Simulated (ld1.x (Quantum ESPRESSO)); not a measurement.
**PBE TM dataset for caesium, scalar-relativistic all-electron reference.**

Cs (Z = 55), norm-conserving Troullier–Martins (Kleinman–Bylander form), made with ld1.x (Quantum ESPRESSO) 7.5 (PBE, scalar-relativistic). Core [Kr] 4d10, reference 5s2 5p6 5d0 6s1 6p0. Waves: 5s (bound): rc 1.90 bohr; 5p (bound): rc 2.05 bohr; 5d (bound, empty): rc 3.35 bohr. Local part: the d channel. Core correction: none.

Occupied shells without a wave of their own: 6s. They enter only through the test configuration that unscreens the potential.

(1) Is a potential produced?

Answers

(1) No. ld1.x (Quantum ESPRESSO) 7.5 stopped with "run_pseudo: Errors in PS-KS equation": the pseudo-atom solver did not find the valence states with the expected number of nodes, which is the usual sign of a ghost state. Before that it printed "Warning: n=2, l=0 expected 1 nodes, found 2".

The run behind this lasted 0.5 s of wall time on one thread (processor not recorded).
